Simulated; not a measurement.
Effect of the nuclear size on neutral oganesson, [Rn] 5f14 6d10 7s2 7p6. Calculated with a radial shooting solver on a logarithmic mesh with Libxc functionals: Dirac Kohn-Sham, exchange-only LDA, spin-unpolarised, spherical densities, finite nucleus; Fermi nuclear charge, rms radius 6.14 fm. The rms radius is varied about that value; shifts are against it.

rms radius (fm) = 5.2517: total energy shift (eV) -1360; density at nucleus (e/bohr^3) 7.174e+07; 1s1/2 shift (meV) -468000; 2s1/2 shift (meV) -108000; 6s1/2 shift (meV) -627; 6p1/2 shift (meV) -121; 7s1/2 shift (meV) -109; 7p1/2 shift (meV) -14.6; 7p3/2 shift (meV) 3.76
rms radius (fm) = 5.761: total energy shift (eV) -576; density at nucleus (e/bohr^3) 6.496e+07; 1s1/2 shift (meV) -198000; 2s1/2 shift (meV) -45400; 6s1/2 shift (meV) -264; 6p1/2 shift (meV) -51.4; 7s1/2 shift (meV) -45.9; 7p1/2 shift (meV) -6.20; 7p3/2 shift (meV) 1.59
rms radius (fm) = 6.1352: total energy shift (eV) 0; density at nucleus (e/bohr^3) 6.072e+07; 1s1/2 shift (meV) 0.000; 2s1/2 shift (meV) 0.000; 6s1/2 shift (meV) 0.000; 6p1/2 shift (meV) 0.000; 7s1/2 shift (meV) 0.000; 7p1/2 shift (meV) 0.000; 7p3/2 shift (meV) 0.000
rms radius (fm) = 6.5585: total energy shift (eV) 649; density at nucleus (e/bohr^3) 5.653e+07; 1s1/2 shift (meV) 223000; 2s1/2 shift (meV) 51100; 6s1/2 shift (meV) 297; 6p1/2 shift (meV) 58.2; 7s1/2 shift (meV) 51.6; 7p1/2 shift (meV) 7.00; 7p3/2 shift (meV) -1.80
rms radius (fm) = 7.2273: total energy shift (eV) 1670; density at nucleus (e/bohr^3) 5.093e+07; 1s1/2 shift (meV) 573000; 2s1/2 shift (meV) 131000; 6s1/2 shift (meV) 763; 6p1/2 shift (meV) 150; 7s1/2 shift (meV) 132; 7p1/2 shift (meV) 18.1; 7p3/2 shift (meV) -4.64

Slopes of the eigenvalues against <r^2> in GHz/fm^2, as finite differences over the two radii next to the reference (eigenvalue slopes, not the field-shift constants of lines): 1s1/2 1.03e+07, 2s1/2 2380000, 6s1/2 13800, 6p1/2 2700, 7s1/2 2400, 7p1/2 325, 7p3/2 -83.5.

Run times: 5 timed runs behind this needed 0.29 s of wall time each, on one thread (processor not recorded).
